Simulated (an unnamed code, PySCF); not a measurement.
C₄H₁₃NOSi, singlet, geometry from GFN2-xTB, with bond 11-3 at 1.4 times its length. Base run: CASSCF(2,2)/STO-3G in PySCF.

Here is a job for PySCF.
```python
from pyscf import gto, scf, mcscf
import numpy

mol = gto.M(
    atom='''
Si    1.317879    1.166644    0.317570
O     2.456388    0.344237   -0.515795
N    -0.063705    0.271492    0.802893
C    -0.996872   -0.512544    0.016573
C    -0.505079   -1.965324   -0.090993
C    -1.135918    0.086230   -1.382378
C    -2.363926   -0.485010    0.711587
H     2.026619    1.511766    1.537985
H     0.891725    2.309894   -0.496677
H     2.339124    0.087733   -1.425567
H    -0.179753   -0.032700    2.174378
H    -0.434939   -2.412570    0.898273
H    -1.186564   -2.560397   -0.694312
H     0.482483   -1.989771   -0.545193
H    -1.430448    1.129476   -1.311887
H    -0.194617    0.026609   -1.921877
H    -1.891214   -0.455451   -1.946852
H    -2.294994   -0.924498    1.704861
H    -3.097423   -1.046122    0.137865
H    -2.707852    0.541645    0.812242
''',
    basis='sto-3g',
    charge=0,
    spin=0,
    verbose=4,
)

mf = scf.RHF(mol)
mf.kernel()
mc = mcscf.CASSCF(mf, 2, 2)
mc.fix_spin_(ss=0.0)
mc.kernel()
occ = numpy.linalg.eigvalsh(mc.fcisolver.make_rdm1(mc.ci, mc.ncas, mc.nelecas))[::-1]
ss = mc.fcisolver.spin_square(mc.ci, mc.ncas, mc.nelecas)[0]
print('natural occupations', occ.round(4), ' <S^2>', round(ss, 4))
```

Programs used: unnamed code, PySCF; a row that names a program was run with it.

Variants of this job, named by their change:

```csv
change,ΔE vs base (mEh),natural occupations,<S^2> of the state,outcome
base,0.000,1.92 0.08,0.00,converged
"active space = 8 electrons, 7 orbitals",…,…,0.00,converged
"active space = 6 electrons, 6 orbitals",…,…,0.00,converged
solver = newton,0.000,1.92 0.08,0.00,converged
orbitals = fixed (CASCI); correction = SC-NEVPT2,-298.5,2.00 0.00,0.00,converged
start = MP2 natural orbitals,0.000,1.92 0.08,0.00,converged
code = unnamed,0.043,-,-,converged
correction = SC-NEVPT2,…,1.92 0.08,0.00,converged
"active space = 4 electrons, 3 orbitals",-0.614,2.00 1.92 0.08,0.00,converged
"active space = 8 electrons, 6 orbitals",-,-,-,not converged
fix_spin_ = off,0.000,1.92 0.08,0.00,converged
```

### Question
Fill in the missing entries.

### Answer

- active space = 8 electrons, 7 orbitals, ΔE vs base (mEh): -30.825
- active space = 8 electrons, 7 orbitals, natural occupations: 2.00 1.99 1.98 1.92 0.08 0.02 0.01
- active space = 6 electrons, 6 orbitals, ΔE vs base (mEh): -26.748
- active space = 6 electrons, 6 orbitals, natural occupations: 1.99 1.98 1.92 0.08 0.02 0.01
- correction = SC-NEVPT2, ΔE vs base (mEh): -313.0

Active orbitals are taken around the Fermi level unless the row says otherwise; CASSCF can end in different local minima, and two programs can end on different orbitals. State-averaged rows give the lowest state.
